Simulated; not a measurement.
Species: Cn. Configuration: [Rn] 5f14 6d10 7s2 (a chosen configuration; the ground configuration is not known). Method: Dirac Kohn-Sham, PBE, spin-unpolarised, spherical densities, point nucleus; computed with a radial shooting solver on a logarithmic mesh with Libxc functionals.

Spin-orbit splittings of the eigenvalues, e(l+1/2) - e(l-1/2), with zeta = 2 splitting/(2l+1) and mean radii in bohr:

shell  occ.  splitting (eV)  zeta (eV)  <r> j=l-1/2  <r> j=l+1/2
2p        6           10910       7272      0.03114      0.04462
3p        6            2638       1759      0.09848       0.1225
3d       10           447.3      178.9       0.1044       0.1109
4p        6           751.2      500.8       0.2243       0.2682
4d       10           120.3      48.14       0.2596       0.2711
4f       14           35.38      10.11       0.2504       0.2558
5p        6           214.6      143.0       0.4606       0.5468
5d       10           30.12      12.05       0.5785       0.6042
5f       14           6.306      1.802       0.7034       0.7205
6p        6           44.14      29.43       0.9929        1.233
6d       10           3.164      1.265        1.668        1.829

Run time: the run behind this needed 0.22 s of wall time on one thread (processor not recorded).
